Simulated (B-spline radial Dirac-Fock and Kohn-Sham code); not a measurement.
**Compton profile of Bh³⁴⁺**

System: the Bh³⁴⁺ ion in the configuration [Xe] 4f14 5d5 (predicted ground configuration).

Input of the calculation (task.json; shells as n, l, electrons):

```json
{"items": [{
  "Z": 107,
  "q": 34,
  "cfg": [[1, 0, 2], [2, 0, 2], [2, 1, 6], [3, 0, 2], [3, 1, 6], [3, 2, 10], [4, 0, 2], [4, 1, 6], [4, 2, 10], [4, 3, 14], [5, 0, 2], [5, 1, 6], [5, 2, 5]],
  "A": 270,
  "rrms": 5.9733,
  "do": ["scatter"],
  "s": [0.0, 0.04, 0.05, 0.06, 0.08, 0.1, 0.12, 0.16, 0.2, 0.26, 0.33, 0.42, 0.53, 0.68, 0.86, 1.1, 1.4, 1.78, 2.27, 2.89, 3.69, 4.7, 5.98],
  "pz": [0, 0.1, 0.2, 0.3, 0.4, 0.5, 0.6, 0.8, 1.0, 1.2, 1.4, 1.6, 1.8, 2.0, 2.5, 3.0, 4.0, 5.0, 7.0, 10.0, 15.0, 20.0, 30.0, 40.0, 60.0, 100.0],
  "hv_scatter": [5000, 8047.8, 10000, 17479.3, 50000, 100000, 200000, 1000000]
}]}
```

Run with: `python xray_run.py task.json out`

Model: the impulse approximation on Dirac-Fock densities. Program: a B-spline atomic structure program. pz is in atomic units of momentum; subshell profiles are per electron, for a selection of subshells; open shells are spread over both j values by their weights.

```tsv
pz	J total	J 1s1/2	J 4p1/2	J 4f5/2	J 5d5/2
0	3.513	0.00571	0.0549	0.0353	0.0900
0.4	3.505	0.00570	0.0549	0.0353	0.0900
0.5	3.500	0.00570	0.0549	0.0353	0.0900
0.6	3.494	0.00570	0.0549	0.0353	0.0900
0.8	3.478	0.00570	0.0548	0.0353	0.0900
1	3.457	0.00570	0.0548	0.0353	0.0900
1.2	3.431	0.00570	0.0548	0.0353	0.0899
1.4	3.400	0.00570	0.0548	0.0353	0.0898
1.6	3.364	0.00570	0.0547	0.0353	0.0896
1.8	3.322	0.00570	0.0546	0.0353	0.0893
2	3.274	0.00570	0.0545	0.0353	0.0887
2.5	3.133	0.00570	0.0540	0.0353	0.0861
3	2.963	0.00570	0.0531	0.0352	0.0811
4	2.587	0.00569	0.0502	0.0352	0.0631
5	2.240	0.00568	0.0453	0.0350	0.0401
7	1.759	0.00566	0.0317	0.0334	0.0112
10	1.249	0.00561	0.0131	0.0270	0.00709
15	0.6639	0.00549	0.00421	0.0129	0.00229
20	0.3912	0.00533	0.00385	0.00484	0.000645
30	0.1647	0.00491	0.00102	0.000594	0.000479
40	0.08234	0.00440	0.000256	8.33e-05	0.000187
60	0.02810	0.00333	0.000201	3.08e-06	1.99e-05
100	0.007237	0.00169	5.31e-05	< 1e-6	< 1e-6
```

J(0) = 3.513. The 5p3/2 subshell gives the largest part, 13 %.

Mean momentum ⟨p⟩ by subshell (a.u.): 1s1/2 155, 2s1/2 54.8, 2p1/2 70.1, 2p3/2 49.5, 3s1/2 26.1, 3p1/2 31.0, 3p3/2 24.9, 3d3/2 29.8, 3d5/2 28.3, 4s1/2 14.2, 4p1/2 16.0, 4p3/2 13.6, 4d3/2 15.4, 4d5/2 14.7, 4f5/2 16.5, 4f7/2 16.2, 5s1/2 8.10, 5p1/2 8.83, 5p3/2 7.86, 5d3/2 8.52, 5d5/2 8.27.
